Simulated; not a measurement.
Isoelectronic series with 30 electrons, all held in the configuration [Ar] 3d10 4s2, which need not be the ground one along the series. Calculated with a radial shooting solver on a logarithmic mesh with Libxc functionals: Dirac Kohn-Sham, LDA (Slater exchange, Perdew-Wang correlation), spin-unpolarised, spherical densities, finite nucleus; Fermi nuclear charge, rms radius of each element as measured or else 0.836 A^(1/3) + 0.57 fm. Total energies (hartree) and mean radii <r> (bohr):

ion    E (hartree)   4s1/2   3d5/2    3d3/2
Bh77+  -35832.7358  0.2252  0.1132   0.1074
Hs78+  -36689.7118  0.2218  0.1119   0.1061
Mt79+  -37562.3815  0.2184  0.1107   0.1048
Ds80+  -38452.8810  0.2152  0.1095   0.1036
Rg81+  -39362.2392  0.2119  0.1083   0.1023
Cn82+  -40289.7140  0.2087  0.1071   0.1011
Fl84+  -42203.2617  0.2025  0.1049  0.09878
Mc85+  -43191.2711  0.1995  0.1038  0.09764
Lv86+  -44199.9131  0.1965  0.1027  0.09653
Ts87+  -45231.3396  0.1935  0.1017  0.09543
Og88+  -46285.8876  0.1906  0.1007  0.09435

Time and hardware: 11 timed runs behind this took 0.06 to 2.7 s of wall time each (median 0.06 s), on one thread of Arm Neoverse V2. The hosts were shared, so the times are rough.
